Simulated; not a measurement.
Valence configurations of Rf+ (all share [Rn]). Method: Dirac Kohn-Sham, LDA (Slater exchange, Perdew-Wang correlation), spin-unpolarised, spherical densities, finite nucleus; open shells fill j = l - 1/2 first; Fermi nuclear charge, rms radius 5.95 fm (estimated from 0.836 A^(1/3) + 0.57 fm); computed with a radial shooting solver on a logarithmic mesh with Libxc functionals. Energies are relative to 5f14 6d1 7s2; eigenvalues in eV.

\begin{tabular}{lrrrrrr}
valence & E (eV) & e(5f5/2) & e(5f7/2) & e(6d3/2) & e(6d5/2) & e(7p1/2) \\ \hline
5f14 6d1 7s2 & 0.000 & -27.104 & -24.110 & -10.249 & - & - \\
5f12 6d3 7s2 & 35.264 & -37.482 & -34.258 & -12.786 & - & - \\
5f14 7s2 7p1 & 2.807 & -30.060 & -27.059 & - & - & -8.923 \\
5f11 6d4 7s2 & 58.704 & -42.734 & -39.395 & -13.973 & - & - \\
5f12 6d5 & 39.469 & -34.293 & -31.076 & -10.770 & -9.445 & - \\
5f11 6d5 7s1 & 60.802 & -41.149 & -37.814 & -12.935 & -11.341 & - \\
5f9 6d7 7s1 & 122.55 & -52.362 & -48.794 & -15.449 & -13.464 & - \\
5f11 6d6 & 63.226 & -39.693 & -36.360 & -11.978 & -10.459 & - \\
5f13.5 6d1.5 7s2 & 7.395 & -29.687 & -26.635 & -10.911 & - & - \\
5f13.5 6d1.5 7s1 7p1 & 12.320 & -30.820 & -27.766 & -11.784 & - & -8.650 \\
\end{tabular}

NIST lists [Rn] 5f14 6d1 7s2 as the ground configuration; this level of theory agrees among the configurations tried. The energies are those of spherical spin-averaged densities, not of single terms.

Time and hardware: 10 timed runs behind this took 0.21 to 0.26 s of wall time each (median 0.22 s), on one thread (processor not recorded).
